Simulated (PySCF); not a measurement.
Species: C₄H₉ClSi.
Cartesian coordinates in Å at the PBE0-D3(BJ)/def2-SVP level; atoms count from 1:
```xyz
15
C4H9ClSi angstrom
Si    -1.051   -0.061    0.170
C      0.590    0.848   -0.031
C      1.673    0.495    1.024
C      2.285   -0.457   -0.006
Cl     4.061   -0.538   -0.114
C      1.533    0.271   -1.122
H     -0.810   -1.532    0.311
H     -1.919    0.164   -1.027
H     -1.767    0.421    1.392
H      0.374    1.924   -0.129
H      2.343    1.346    1.213
H      1.368    0.063    1.990
H      1.934   -1.490    0.124
H      1.112   -0.345   -1.932
H      2.163    1.057   -1.566
```

Level: CAM-B3LYP/def2-SVPD in PySCF, non-relativistic, on one gas-phase PBE0-D3(BJ)/def2-SVP geometry that isn't relaxed in the solvent. The solvent is an IEF-PCM continuum (van der Waals radii × 1.2). The model holds no explicit solvent molecules, cavitation or dispersion.

Gas phase at CAM-B3LYP/def2-SVPD: HOMO -9.60 eV, LUMO 0.99 eV, dipole 1.78 D.

What does the continuum do to the energy, the frontier levels and the dipole at CAM-B3LYP/def2-SVPD in benzene and acetone?

```tsv
solvent	ε	E(solvent) − E(gas) (kJ/mol)	polarisation term (kJ/mol)	distortion of the solute (kJ/mol)	HOMO (eV)	LUMO (eV)	dipole (D)
benzene	2.271	-5.65	-6.08	0.43	-9.57	1.13	2.03
acetone	20.49	-11.72	-13.69	1.97	-9.54	1.25	2.29
```

The first energy column is the sum of the next two and covers electrostatics alone. The atom shares or the degeneracy of the HOMO differ from the gas phase in acetone, so that column needn't follow one orbital. From benzene to acetone the lowering changes by a factor 2.08, Onsager's factor (ε − 1)/(2ε + 1) by 2.02 and ε itself by 9.0.

Which radius a makes the point-dipole formula ΔE = −[(ε − 1)/(2ε + 1)]·μ²/a³ give the value in acetone, with the gas-phase dipole?

μ = 0.702 au and |ΔE| = 0.00446 Eh give a = 1.97 Å; the farthest nucleus lies 3.21 Å from the centroid of the nuclei, so such a sphere wouldn't even hold the nuclei. The formula assumes a rigid point dipole at the centre of a sphere.

Give the dipole vector in the frame of the coordinates (D, pointing from negative to positive charge), gas and acetone.

Gas (-1.62, 0.75, 0.03), solvent (-2.08, 0.94, 0.04). Its length changes by +28 % and its direction by less than 1°.

How does the static polarisability (CAM-B3LYP/def2-SVPD, frozen core, with the continuum's full static response) change?

```
 medium  isotropic (au)  principal values (au)  ⟨r²⟩ of the electrons (bohr²)
    gas            87.6      75.4, 79.4, 107.9                         1178.5
benzene           100.0      87.0, 91.6, 121.5                         1179.2
acetone           117.6    105.8, 110.2, 136.8                         1180.0
```

The isotropic value in acetone is 1.34 times the gas-phase one; no cavity-field correction is applied. ⟨r²⟩ is taken about the centre of nuclear charge.

Cost: 3 timed runs behind this (TDDFT CAM-B3LYP/def2-SVPD; inputs of 15 atoms) needed 78 to 96 s of wall time each, on one thread (processor not recorded).
